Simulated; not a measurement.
## What each rung costs, and what it gives

Saddle point of CH$_{5}$BF$_{2}$, closed shell (BHF₂ ([F][BH][F]) + CH₄ → CH₃BF₂ ([CH3][B]([F])[F]) + H₂; bonds formed: B1–C6, H2–H5; bonds broken: B1–H2, H5–C6), PBE0-D4/def2-TZVP structure:

```csv
atom,x (Å),y (Å),z (Å)
B1,-0.5117,-0.4720,-0.4921
H2,-0.2228,0.1682,-1.6353
F3,-0.0676,-1.7459,-0.6033
F4,-1.8186,-0.2563,-0.2126
H5,0.2642,0.5071,-0.7438
C6,0.4775,0.3814,0.6802
H7,0.2176,1.4166,0.9031
H8,0.1038,-0.2480,1.4924
H9,1.5575,0.2489,0.6113
```

Barriers are electronic and count from the start structure reached by relaxing down the imaginary mode.

Basis: as named in each row; cores frozen in the correlated methods. B3LYP uses VWN-RPA correlation. Extrapolation: Hartree–Fock as exp(−7.88 √X), correlation as X^−2.97.

Times are rough, for one single point on 4 threads of a shared host (Arm Neoverse N1).

The estimate by CCSD(T) at an estimated basis limit (MP2 extrapolated from triple and quadruple zeta, plus CCSD(T) − MP2 in triple zeta) is 2.299 eV.

```
      method       basis  time (s)  barrier (eV)  method less estimate
          HF      STO-3G   under 1         4.869                 2.570
      PBE-D4      STO-3G   under 1         3.747                 1.448
       SPW92    def2-SVP   under 1         1.244                -1.055
    B3LYP-D4       6-31G   under 1         2.384                 0.085
     PBE0-D4    def2-SVP   under 1         1.861                -0.438
      PBE-D4    def2-SVP   under 1         1.718                -0.581
       SPW92  def2-TZVPP         1         1.383                -0.916
      PBE-D4  def2-TZVPP         2         1.851                -0.448
     BLYP-D4  def2-TZVPP         2         2.186                -0.113
    BHLYP-D4  def2-TZVPP         2         2.450                 0.151
     PBE0-D4  def2-TZVPP         2         1.989                -0.310
    B3LYP-D4  def2-TZVPP         2         2.260                -0.039
CAM-B3LYP-D4  def2-TZVPP         3         2.267                -0.032
     CCSD(T)    def2-SVP         3         2.360                 0.061
     wB97M-V    def2-SVP         3         2.036                -0.263
   r2SCAN-D4  def2-TZVPP         4         1.974                -0.325
  r2SCAN0-D4  def2-TZVPP         4         2.078                -0.221
      B2PLYP  def2-TZVPP         4         2.328                 0.029
    PBE-QIDH  def2-TZVPP         4         2.156                -0.143
  RPA on PBE  def2-TZVPP         4         2.348                 0.049
     wB97X-V  def2-TZVPP         6         2.230                -0.069
     wB97M-V  def2-TZVPP         8         2.212                -0.087
      B97M-V  def2-TZVPP         8         2.089                -0.210
         MP2  def2-QZVPP        16         2.264                -0.035
     CCSD(T)  def2-TZVPP        66         2.322                 0.023
```

All methods are single points on the PBE0-D4 structures.

No T1 diagnostic of these runs exceeds 0.013.

Labels in which every atom is bracketed show which atoms are joined, not bond orders.
